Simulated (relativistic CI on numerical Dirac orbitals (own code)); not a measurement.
## Inner-shell lines of Ti6+

Method of calculation: Dirac-Coulomb-Breit CI, orbitals from a KLI potential per configuration, QED by a radiative potential, valence Slater integrals scaled by 0.85 (own radial code, finite nucleus).

CI space (outside the closed core 1s2 2s2): 2p6 3s2 3p4, 2p5 3s2 3p4 3d, 2p5 3s2 3p4 4s, 2p5 3s2 3p4 4d, 2p5 3s 3p5 3d, 2p5 3s 3p5 4d, 2p5 3s 3p5 4s. Levels of other configurations are missing.

The table holds the strongest lines. The upper levels have an inner-shell vacancy. Auger decay, open to those above the ionisation limit, is not computed, and radiative decays to configurations outside the model are missing too. Absolute energies can be off by a few tenths of a per cent, so close lines can change order. LS names give the leading component, which can be well under half, for lower levels too. Brackets number the levels in order of energy.

```tsv
λ (Å)	Upper	Lower	A (s⁻¹)	gA (s⁻¹)
26.0147	2p5 3s2 3p4 3d 5D°_3 [70]	2p6 3s2 3p4 3P_2 [1]	5.23e+11	3.66e+12
25.9935	2p5 3s2 3p4 3d 3G°_3 [97]	2p6 3s2 3p4 1D_2 [4]	5.14e+11	3.60e+12
25.9624	2p5 3s2 3p4 3d 3F°_3 [79]	2p6 3s2 3p4 3P_2 [1]	3.75e+11	2.62e+12
25.959	2p5 3s2 3p4 3d 3G°_3 [103]	2p6 3s2 3p4 1D_2 [4]	3.68e+11	2.57e+12
25.8844	2p5 3s2 3p4 3d 1P°_1 [111]	2p6 3s2 3p4 1D_2 [4]	1.10e+12	3.31e+12
25.8613	2p5 3s2 3p4 3d 3F°_2 [116]	2p6 3s2 3p4 1D_2 [4]	6.75e+11	3.37e+12
25.7982	2p5 3s2 3p4 3d 3G°_3 [103]	2p6 3s2 3p4 3P_2 [1]	4.82e+11	3.37e+12
25.7947	2p5 3s2 3p4 3d 3D°_2 [122]	2p6 3s2 3p4 1D_2 [4]	1.13e+12	5.63e+12
25.7874	2p5 3s2 3p4 3d 3P°_1 [108]	2p6 3s2 3p4 3P_0 [3]	1.69e+12	5.07e+12
25.78	2p5 3s2 3p4 3d 3F°_3 [125]	2p6 3s2 3p4 1D_2 [4]	4.09e+11	2.86e+12
25.761	2p5 3s2 3p4 3d 3P°_2 [109]	2p6 3s2 3p4 3P_1 [2]	1.05e+12	5.27e+12
25.7439	2p5 3s2 3p4 3d 3D°_1 [115]	2p6 3s2 3p4 3P_0 [3]	1.26e+12	3.79e+12
25.7414	2p5 3s2 3p4 3d 3D°_2 [112]	2p6 3s2 3p4 3P_1 [2]	1.61e+12	8.05e+12
25.7348	2p5 3s2 3p4 3d 3D°_1 [115]	2p6 3s2 3p4 3P_1 [2]	1.81e+12	5.42e+12
25.7306	2p5 3s2 3p4 3d 3P°_2 [109]	2p6 3s2 3p4 3P_2 [1]	1.01e+12	5.07e+12
25.729	2p5 3s2 3p4 3d 3D°_3 [110]	2p6 3s2 3p4 3P_2 [1]	1.90e+12	1.33e+13
25.7261	2p5 3s2 3p4 3d 1F°_3 [130]	2p6 3s2 3p4 1D_2 [4]	3.06e+12	2.14e+13
25.7111	2p5 3s2 3p4 3d 3D°_2 [112]	2p6 3s2 3p4 3P_2 [1]	1.57e+12	7.84e+12
25.7089	2p5 3s2 3p4 3d 3S°_1 [118]	2p6 3s2 3p4 3P_1 [2]	9.33e+11	2.80e+12
25.7017	2p5 3s2 3p4 3d 3F°_2 [116]	2p6 3s2 3p4 3P_2 [1]	5.54e+11	2.77e+12
25.6786	2p5 3s2 3p4 3d 3S°_1 [118]	2p6 3s2 3p4 3P_2 [1]	2.14e+12	6.43e+12
25.6668	2p5 3s2 3p4 3d 3D°_1 [123]	2p6 3s2 3p4 3P_0 [3]	8.93e+11	2.68e+12
25.6661	2p5 3s2 3p4 3d 1P°_1 [153]	2p6 3s2 3p4 1S_0 [5]	3.47e+12	1.04e+13
25.6523	2p5 3s2 3p4 3d 3G°_3 [121]	2p6 3s2 3p4 3P_2 [1]	6.46e+11	4.52e+12
25.6415	2p5 3s2 3p4 3d 3D°_3 [138]	2p6 3s2 3p4 1D_2 [4]	4.11e+11	2.88e+12
25.6312	2p5 3s2 3p4 3d 1D°_2 [127]	2p6 3s2 3p4 3P_1 [2]	7.93e+11	3.97e+12
25.6214	2p5 3s2 3p4 3d 3F°_3 [125]	2p6 3s2 3p4 3P_2 [1]	4.12e+11	2.89e+12
25.6005	2p5 3s2 3p4 3d 1D°_2 [141]	2p6 3s2 3p4 1D_2 [4]	2.37e+12	1.18e+13
25.567	2p5 3s2 3p4 3d 3P°_1 [131]	2p6 3s2 3p4 3P_2 [1]	1.01e+12	3.02e+12
25.5527	2p5 3s2 3p4 3d 3P°_2 [145]	2p6 3s2 3p4 1D_2 [4]	5.20e+11	2.60e+12
25.549	2p5 3s2 3p4 3d 1P°_1 [146]	2p6 3s2 3p4 1D_2 [4]	1.59e+12	4.78e+12
23.3242	2p5 3s2 3p4 4d 3P°_2 [365]	2p6 3s2 3p4 3P_2 [1]	4.91e+11	2.45e+12
23.291	2p5 3s2 3p4 4d 1F°_3 [415]	2p6 3s2 3p4 1D_2 [4]	4.05e+11	2.84e+12
23.2872	2p5 3s2 3p4 4d 1D°_2 [417]	2p6 3s2 3p4 1D_2 [4]	6.83e+11	3.42e+12
22.984	2p5 3s2 3p4 4d 1F°_3 [492]	2p6 3s2 3p4 1D_2 [4]	3.61e+11	2.53e+12
```

The calculation behind this took 1.2 s on one thread (processor not recorded).
